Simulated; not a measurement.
Gas-phase electronic energies from the program, PBE0-D4/def2-TZVP geometries. CCSD(T)/CBS is the MP2 limit (def2-TZVPP, def2-QZVPP) plus CCSD(T) − MP2 in def2-TZVPP, frozen cores. This one scheme is used for every species. DFT in def2-TZVPP. One conformer a species, not always the lowest.

`CCOB(F)Cl` + `C[SiH3]` → `C[SiH2]B(F)Cl` + ethanol  (formal exchange of groups at a B–O bond)

```csv
level,ΔE (kJ/mol)
r2SCAN,160.7
CCSD/CBS(def2),161.0
```

Problem. What does CCSD(T)/CBS give? (An estimate is asked.)

Solution. Computed: +159.2 kJ/mol. The listed levels differ from it by 1.5, 1.8 kJ/mol.

Largest T1 diagnostic among the species: 0.013.

In def2-TZVPP, CCSD(T) changes the Hartree–Fock value by −15.6 kJ/mol (the triples alone add −1.8 kJ/mol) and MP2 changes it by −10.3 kJ/mol. From PBE to PBE0 (25 % exact exchange), in def2-TZVPP and without D4, ΔE moves by +7.2 kJ/mol.

CCSD(T)/CBS has its own doubt, a few kJ/mol and more with outer-core shells, so smaller differences from it don't rank the levels.

Wall-clock times of runs on species here (8 to 11 atoms): PBE0-D4/def2-TZVPP single point (4 runs), 0.7 to 2.8 s each; CCSD(T)/def2-TZVPP single point (4 runs), 3.9 s to 3.5 min each. They ran on 2 to 4 threads of various AMD EPYC and Arm Neoverse processors (where recorded). Some hosts were shared, and the program was a development build.
